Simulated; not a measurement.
Reactions of `S[CH2][GaH2]`.

Calculated with an electronic-structure code (gas phase, PBE0-D4/def2-TZVP geometries, no zero-point term in ΔE). CBS: MP2 limit from def2 TZ/QZ plus the TZ coupled-cluster correction, frozen cores. This one scheme is used for every species, atoms too. Functionals use def2-TZVPP. B3LYP here is the variant with VWN-RPA as its local correlation; programs differ in this. Open shells (•) are unrestricted, without spin–orbit coupling. Spin–orbit coupling would lower the free atoms: a little for C, S; clearly for Ga. For Ga outer-core shells are correlated without core-valence functions, so the limit isn't a true one: a few kJ/mol of doubt a bond, and 10 to 20 or more in all where bonds break to atoms. Scalar relativity is left out up to krypton. One conformer a species, not always the lowest. Close contacts that the SMILES don't draw, and that count in the energies: Ga···S 2.62 Å in `S[CH2][GaH2]`; Ga···O 2.21 Å in `OB[NH][GaH2]`.

```
                                                            reaction  CCSD(T)/CBS(def2) (eV)
                         `S[CH2][GaH2]` + `OCF` → `FCOCS` + `[GaH3]`                    0.92
                     `S[CH2][GaH2]` + `NBO` → `OB[NH][GaH2]` + CH₃SH                   -0.38
                      `S[CH2][GaH2]` + CH₃OH → `CO[CH2][GaH2]` + H₂S                       ?
                               `S[CH2][GaH2]` → C• + Ga• + 5 H• + S•                   24.39
                           `S[CH2][GaH2]` + H₂ → `[CH3][GaH2]` + H₂S                   -0.63
                         `S[CH2][GaH2]` + CH₃NH₂ → `CNCS` + `[GaH3]`                    0.76
                `S[CH2][GaH2]` + `F[SiH3]` → `F[SiH2][GaH2]` + CH₃SH                    0.02
                   `S[CH2][GaH2]` → `[CH2]` (triplet) + `[SH][GaH2]`                       ?
`S[CH2][GaH2]` + `[SiH3]N[SiH3]` → `[SiH3][N]([SiH3])[GaH2]` + CH₃SH                       ?
                              `S[CH2][GaH2]` + H₂ → `[GaH3]` + CH₃SH                   -0.09
```

(1) Fill in the missing values. (Estimate.)

Largest T1 diagnostic: 0.014, for `[SiH3][N]([SiH3])[GaH2]`.

Results:

(1) The program gave: `S[CH2][GaH2]` + CH₃OH → `CO[CH2][GaH2]` + H₂S: +0.61 eV; `S[CH2][GaH2]` → `[CH2]` (triplet) + `[SH][GaH2]`: +3.34 eV; `S[CH2][GaH2]` + `[SiH3]N[SiH3]` → `[SiH3][N]([SiH3])[GaH2]` + CH₃SH: -0.67 eV.

Wall-clock times of runs on species here (2 to 12 atoms): PBE0-D4/def2-TZVPP single point (20 runs), 0.05 to 4.3 s each on 2 to 4 threads; PBE0-D4/def2-TZVP relaxation (20 runs), 0.15 to 63 s each on 2 to 4 threads; CCSD(T)/def2-TZVPP single point (20 runs), 0.1 s to 4.9 min each on 2 to 4 threads, plus one NVIDIA H100 GPU for one of the runs; PBE0-D4/def2-TZVP vibrational analysis (20 runs), 0.15 s to 2.8 min each on 2 to 4 threads. They ran on various AMD EPYC, Arm Neoverse and Intel Xeon processors (where recorded). Some hosts and some GPUs were shared, so the times are rough. The program was a development build.
